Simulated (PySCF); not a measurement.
## Dipole response of Po²⁺ (polonium, charge +2)

[Xe] 4f14 5d10 6s1 6p3, high-spin 5S determinant (an excited configuration). Calculation: PySCF 2.14, in aug-cc-pwCVTZ-DK3 with one added diffuse shell each of s, d, f type (12s10p9d6f1g, 138 functions); scalar relativity by spin-free X2C-1e. Coupled (time-dependent) response in atomic units; α is the mean over directions.

```csv
method,mean α (bohr³),C₆ (like pair),S(−4)
UHF,16.06,126.1,51.45
```

S(−4) is the Cauchy moment in α(ω) = α(0) + S(−4) ω² + …

α(iu) at UHF:

```
u (hartree)  α(iu) (bohr³)
          0          16.06
     0.0500          15.94
      0.100          15.57
      0.200          14.28
      0.300          12.61
      0.500          9.416
      0.750          6.654
       1.00          4.981
       1.50          3.208
       2.00          2.305
       3.00          1.388
       5.00         0.6636
```

A single London oscillator, α(iu) = α/(1 + u²/ω²), gives C₆ = (3/4) ω α². Matching the computed C₆ needs ω = 4 × 126.1 / (3 × 16.06²) = 0.652 hartree.

For an ion, C₆ is the dispersion term alone; charge-induced terms of lower order in 1/R come first.

Spin-orbit coupling, which splits the p, d and f shells strongly at this Z, is absent. Spin-orbit coupling is strong in this species (close to jj coupling), so the high-spin LS determinant is a model state, not a physical level.
